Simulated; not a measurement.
Spin polarisation of the 5f10 shell in the californium ion Cf2+. Start: [Rn] 5f(up 5, down 5); electrons of 5f are moved from spin down to spin up, other shells keep equal spins. All-electron calculation, non-relativistic Kohn-Sham, r2SCAN, spin-polarised, spherical densities, point nucleus; meta-GGA in the generalised Kohn-Sham scheme. Program: a radial shooting solver on a logarithmic mesh with Libxc functionals.

| moment (Bohr magnetons) | E - E(0) (eV) | e(5f up) (eV) | e(5f down) (eV) | 6p down minus up (eV) |
|---|---|---|---|---|
| 0 | 0.000 | -24.842 | -24.842 | 0.000 |
| 1 | -0.209 | -25.248 | -24.413 | 0.327 |
| 2 | -0.835 | -25.632 | -23.961 | 0.655 |
| 3 | -1.880 | -25.993 | -23.485 | 0.984 |
| 4 | -3.343 | -26.331 | -22.985 | 1.316 |

At moment 4 the spin-polarisation energy is -3.343 eV and the 5f exchange splitting 3.346 eV, that is 0.836 eV per Bohr magneton; E = -I m^2/4 would give I = 0.836 eV.

Cost: 5 timed runs behind this needed 0.31 to 0.32 s of wall time each (median 0.31 s), on one thread (processor not recorded).
